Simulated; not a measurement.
All-electron atom: the aluminium ion Al+ in [Ne] 3s2.

All-electron calculation, non-relativistic Kohn-Sham, LDA (Slater exchange, Perdew-Zunger correlation), spin-polarised, spherical densities, point nucleus. Program: a radial shooting solver on a logarithmic mesh with Libxc functionals.

Energy parts (eV):
| part | energy |
|---|---|
| total | -6560.496 |
| kinetic | 6543.422 |
| electron-nucleus | -15597.606 |
| Hartree | 2963.032 |
| exchange-correlation | -469.344 |

Orbitals (lengths in bohr, moments of r in powers of bohr; <r^-3> diverges for s and p1/2; r(max) is where P^2 peaks; r(90%) holds 90 % of the orbital's charge):
orbital  occ.  eigenvalue (eV)  r(90%)     <r>   r(max)  <r^-3>
1s          2        -1509.398   0.216  0.1210  0.07897       -
2s          2        -115.4208   0.999  0.6306   0.4995       -
2p          6         -78.1316    1.02  0.6044   0.4278   35.56
3s          2         -14.8969    3.58   2.372    2.002       -

The highest occupied level is 3s at -14.897 eV. The density falls to 0.001 e/bohr^3 at r = 3.89 bohr. Virial ratio -V/T = 2.00261. For comparison, the ionisation energy in NIST's Atomic Spectra Database is 18.829 eV (measured). In exact Kohn-Sham theory the highest level is minus the ionisation energy, but local and semilocal functionals leave it too shallow, through self-interaction and a potential that decays too fast; potentials with the right tail come closer. The electron density at the nucleus is 1394 e/bohr^3. Summed over all electrons, <r^2> = 16.77 bohr^2, which gives a Langevin (diamagnetic) susceptibility term of -13.3 x 10^-6 cm^3/mol.

Run on one thread of a shared host, so times are rough (Arm Neoverse V2): 0.07 s of CPU time, 0.07 s wall, 14 iterations on 2476 mesh points.
